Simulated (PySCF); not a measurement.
Lewis adducts of B(CH3)3. All species are isolated molecules in the gas phase. One relaxed conformer stands for each flexible species; it need not be the lowest. Strings in code marks are SMILES.

The LUMO from two functionals at the same geometries (B3LYP-D3(BJ)/def2-SVP), both in PySCF: PBE-D3(BJ)/def2-TZVP and M06-2X/def2-TZVP. 

```csv
species,M06-2X/def2-TZVP (eV)
adduct with CO,-0.36
adduct with pyridine ([B(CH3)3(pyridine)]),-1.09
adduct with NCH ([B(CH3)3(NCH)]),-0.06
```

Problem. What does PBE-D3(BJ)/def2-TZVP give for each?

Solution. 
- adduct with CO: -2.40
- adduct with pyridine ([B(CH3)3(pyridine)]): -2.78
- adduct with NCH ([B(CH3)3(NCH)]): -2.06
Over these rows, drawn at random from the members with no instability flagged (it was tested for open shells, ions and some series alone), PBE minus M06-2X: mean -1.91 eV, from -2.03 eV to -1.70 eV.
